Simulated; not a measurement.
Reactions of C2H3Cl3OSi2, SMILES `O[SiH](Cl)C#C[SiH](Cl)Cl`.

Program: an electronic-structure code. Geometries: PBE0-D4/def2-TZVP. ΔE: electronic, gas phase. CCSD(T)/CBS adds triple-zeta CCSD(T) − MP2 to the extrapolated MP2 energy (def2 sets, frozen cores). This one scheme is used for every species. Functionals use def2-TZVPP. For Ge outer-core shells are correlated without core-valence functions, which leaves a few kJ/mol of doubt a bond. Scalar relativity is left out up to krypton. Each species was taken in one conformer, which may not be the lowest.

```csv
reaction,r2SCAN-D4 (eV),B2PLYP (eV),CCSD(T)/CBS(def2) (eV)
`O[SiH](Cl)C#C[SiH](Cl)Cl` + `[SH][GeH2][Cl]` → `O[SiH](Cl)[S][GeH2][Cl]` + `C#C[SiH](Cl)Cl`,-0.34,-0.26,-0.36
`O[SiH](Cl)C#C[SiH](Cl)Cl` + `C=C[SiH2]O` → `C=C[Si@H](O)[Si@@H](O)Cl` + `C#C[SiH](Cl)Cl`,0.52,0.59,0.53
`O[SiH](Cl)C#C[SiH](Cl)Cl` + CH₃OH → `CO[SiH](O)Cl` + `C#C[SiH](Cl)Cl`,-0.81,-0.83,-0.82
`O[SiH](Cl)C#C[SiH](Cl)Cl` + `C[SiH](O)F` → `O[Si@H](Cl)C[Si@@H](O)F` + `C#C[SiH](Cl)Cl`,0.17,0.24,0.15
`O[SiH](Cl)C#C[SiH](Cl)Cl` + `O[SiH](O)S` → `O[SiH](O)S[SiH](O)Cl` + `C#C[SiH](Cl)Cl`,-0.41,-0.31,-0.40
```

Largest T1 diagnostic: 0.012, for `C=C[Si@H](O)[Si@@H](O)Cl`.

Wall-clock times of runs on species here: PBE0-D4/def2-TZVP vibrational analysis (7 runs), 29 s to 4.8 min each. They ran on 2 to 3 threads of Arm Neoverse V1 (where recorded), plus one NVIDIA H100 GPU for one of the runs. Some shared hosts and GPUs; development build.
